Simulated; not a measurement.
The meitnerium ion Mt4+, [Rn] 5f14 6d5. Calculated with a radial shooting solver on a logarithmic mesh with Libxc functionals: non-relativistic Kohn-Sham, PBE, spin-polarised, spherical densities, point nucleus. Every spin shell is full or empty, so the densities are truly spherical. Functionals are evaluated on that one density, not self-consistently. Rank these exchange functionals by their error against the exact value of the orbitals, and give that value: LDA, PBEsol, revPBE, PW91, PW86, OPTX, WC, G96, EV93, APBE, TPSS, revTPSS, MS2, Tao-Mo, TASK.

Answer. Exact: -568.731 hartree. From best to worst, with 100 (|E| - |E exact|)/|E exact| (equal figures are ties): PW91 0.00, APBE +0.15, revPBE -0.29, G96 +0.45, PW86 -0.51, TPSS -0.52, WC -0.57, EV93 -0.60, MS2 -0.71, Tao-Mo -0.85, revTPSS -0.90, PBEsol -1.61, TASK -1.61, OPTX +2.23, LDA -3.33.

Timing: the calculation behind this took 0.5 s of wall time on one thread (processor not recorded).
